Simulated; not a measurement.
Someone proposes this structure and relaxes it. AlHF, start shape: bent 90.

```xyz
3

Al     0.0626     0.0000    -0.7944
H      1.1604     0.0000     0.3033
F     -1.2230     0.0000     0.4911
```
Charge 0, spin multiplicity 2.

Task: Where does a relaxation with frozen-core MP2/def2-TZVP, unrestricted as run take it?

Result: After 5 energy evaluations the energy has fallen by 13.1 kcal/mol and the intended bonds are there, in a shape that is bent, 116°. The end point (Cs): minimum.

Final geometry:
```xyz
3

Al    -0.0062     0.0000    -0.5719
H      1.3821     0.0000     0.2039
F     -1.3760     0.0000     0.3681
```

At the end point <S²> of the reference = 0.76. Bonds are judged by distance (1.2 times the sum of covalent radii, 1.32 for bridging hydrogen, 1.5 where pieces are held stiffly; atoms across a flat four-ring of two O, N, S or halogen bridges, and doubly bridged s-block atoms, are not joined).
